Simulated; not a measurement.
Program: an electronic-structure code.

input.yaml

```yaml
crystal:
  periodic: [false, false, false]
  atoms:
    - { symbol: Ga, position_ang: [-0.0663, -0.581055, -0.178187] }
    - { symbol: O, position_ang: [0.142021, -0.358221, 1.613818] }
    - { symbol: H, position_ang: [-0.706971, -0.249114, 2.084461] }
    - { symbol: O, position_ang: [1.415593, -0.786763, -1.170757] }
    - { symbol: H, position_ang: [2.212462, -0.77893, -0.605342] }
    - { symbol: O, position_ang: [-1.634674, -0.601574, -1.06513] }
    - { symbol: H, position_ang: [-2.401849, -0.501741, -0.469086] }
    - { symbol: H, position_ang: [-0.018421, 2.838866, 1.461003] }
    - { symbol: H, position_ang: [0.087439, 2.082534, 1.547721] }
basis:
  gaussian: { orbitals: def2-SVP }
hamiltonian:
  xc: blyp
  dispersion: d4
neb:
  order_check: false
  images: 5
  f_tol: 0.03
  max_iterations: 6
  final_atoms:
    - { symbol: Ga, position_ang: [0.14729959, 0.68765398, -0.17682763] }
    - { symbol: O, position_ang: [0.01047744, 0.09000793, 1.93729151] }
    - { symbol: H, position_ang: [-0.87078766, -0.27122747, 1.60739526] }
    - { symbol: O, position_ang: [1.51267754, -0.23528055, -0.94068844] }
    - { symbol: H, position_ang: [1.42288454, -1.20268163, -0.85404063] }
    - { symbol: O, position_ang: [-1.51835788, -0.17473876, -0.0602791] }
    - { symbol: H, position_ang: [-1.65555781, -0.91359929, -0.68216191] }
    - { symbol: H, position_ang: [0.18965841, 2.25043786, -0.14751278] }
  initial_path: idpp
```

Command:

```bash
$ dft run input.yaml --threads 2 --pin off --max-ram 3072MiB --backend cpu --events-out ev --progress --plain --runs-dir out
```

Task: What does the program answer?

Result: The input was rejected before any iteration.

```
Error: invalid value for `neb.final_atoms`: lists 8 atoms but crystal.atoms has 9 — the final endpoint must contain the same atoms in the same order
```

Timing: the BLYP-D4/def2-SVP path search behind this (9 atoms in its input) lasted 0.03 s of wall time on 2 threads of Arm Neoverse V1. The host was shared, and the program was a development build.
